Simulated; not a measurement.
Th III, configuration [Rn] 5f1 6d1. Calculated with a radial shooting solver on a logarithmic mesh with Libxc functionals: scalar-relativistic Kohn-Sham, LDA (Slater exchange, Perdew-Wang correlation), spin-polarised, spherical densities, finite nucleus; open shells are filled with parallel spins first (spin-orbit coupling, left out, can overturn this in heavy ions); Fermi nuclear charge, rms radius 5.7848 fm.

Local quantities along the radius. ELF = 1/(1 + alpha^2) is the electron localisation function; alpha = (tau - tau_W)/tau_unif compares the Pauli kinetic energy density with that of the uniform gas (summed over spins); 4 pi r^2 rho is in e/bohr; r v_xc is r times the local exchange-correlation potential of spin up (hartree bohr). tau is taken from the large components.

| r (bohr) | ELF | alpha | 4 pi r^2 rho | r v_xc |
|---|---|---|---|---|
| 0.001645 | 0.999 | 0.02752 | 37.01 | -0.1670 |
| 0.002247 | 0.999 | 0.03443 | 53.10 | -0.2090 |
| 0.003046 | 0.998 | 0.04577 | 72.59 | -0.2568 |
| 0.004161 | 0.996 | 0.06695 | 94.81 | -0.3115 |
| 0.005684 | 0.988 | 0.1096 | 115.2 | -0.3689 |
| 0.007703 | 0.961 | 0.2018 | 127.4 | -0.4225 |
| 0.01052 | 0.844 | 0.4292 | 127.4 | -0.4690 |
| 0.01438 | 0.538 | 0.9274 | 117.8 | -0.5075 |
| 0.01949 | 0.338 | 1.401 | 114.5 | -0.5570 |
| 0.02662 | 0.466 | 1.071 | 134.6 | -0.6527 |
| 0.03637 | 0.709 | 0.6409 | 167.6 | -0.7799 |
| 0.04929 | 0.703 | 0.6498 | 172.0 | -0.8717 |
| 0.06733 | 0.412 | 1.194 | 144.2 | -0.9139 |
| 0.09126 | 0.432 | 1.146 | 146.7 | -1.019 |
| 0.1247 | 0.700 | 0.6539 | 167.9 | -1.185 |
| 0.1703 | 0.490 | 1.020 | 125.9 | -1.200 |
| 0.2308 | 0.356 | 1.345 | 102.8 | -1.247 |
| 0.3153 | 0.707 | 0.6435 | 118.8 | -1.456 |
| 0.4308 | 0.531 | 0.9391 | 73.90 | -1.390 |
| 0.5839 | 0.348 | 1.369 | 40.24 | -1.272 |
| 0.7977 | 0.656 | 0.7237 | 31.88 | -1.324 |
| 1.09 | 0.420 | 1.175 | 16.94 | -1.220 |
| 1.477 | 0.452 | 1.101 | 9.634 | -1.150 |
| 2.018 | 0.665 | 0.7100 | 5.567 | -1.103 |
| 2.734 | 0.381 | 1.275 | 1.947 | -0.9179 |
| 3.736 | 0.070 | 3.632 | 0.3910 | -0.6537 |
| 5.103 | 0.009 | 10.31 | 0.05187 | -0.4000 |
| 6.917 | 0.000 | 46.61 | 0.003465 | -0.1936 |

On this mesh the ELF has minima near r = 0.019, 0.078, 0.20, 0.50, 1.3 bohr, which separate the shells, and maxima near 0.042 (0.74), 0.12 (0.70), 0.32 (0.71), 0.80 (0.66), 2.0 (0.66).

Time and hardware: the run behind this took 0.43 s of wall time on one thread (processor not recorded).
